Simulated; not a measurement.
Problem. These are the eigenvalues of the occupied orbitals of an atom or ion with whole-number occupations (hartree). Method: non-relativistic Kohn-Sham, PBE, spin-polarised, spherical densities, point nucleus; computed with a radial shooting solver on a logarithmic mesh with Libxc functionals.

1s up: -6082.272
1s down: -6082.270
2s up: -1109.065
2s down: -1109.064
2p up: -1081.327
2p down: -1081.326
3s up: -304.4851
3s down: -304.4843
3p up: -290.1887
3p down: -290.1877
3d up: -263.4494
3d down: -263.4484
4s up: -89.20805
4s down: -89.20670
4p up: -82.06761
4p down: -82.06619
4d up: -68.62152
4d down: -68.62014
4f up: -49.62884
4f down: -49.62758
5s up: -23.86538
5s down: -23.86287
5p up: -20.65429
5p down: -20.65164
5d up: -14.77214
5d down: -14.76917
5f up: -7.08637
5f down: -7.08264
6s up: -5.18208
6s down: -5.17488
6p up: -4.02249
6p down: -4.01438
6d up: -2.10348
6d down: -2.08791
7s up: -1.10520
7p up: -0.81705
7p down: -0.74369

Which element is it, and in what charge state? The configuration may be excited. Open shells, if any, are filled with parallel spins first.

Solution. Z = 117, tennessine, charge +2: Ts2+ in [Rn] 5f14 6d10 7s1 7p4. The list shows which subshells hold electrons but not how many an open one holds; the 1s level, -6082.3 hartree, gives Z - s = 110.3 by -(Z - s)^2/2, which with screening narrows Z to a few neighbours, and the depths of the outer levels then fix element, charge and occupations together.

The calculation behind this took 0.23 s of wall time on one thread (processor not recorded).
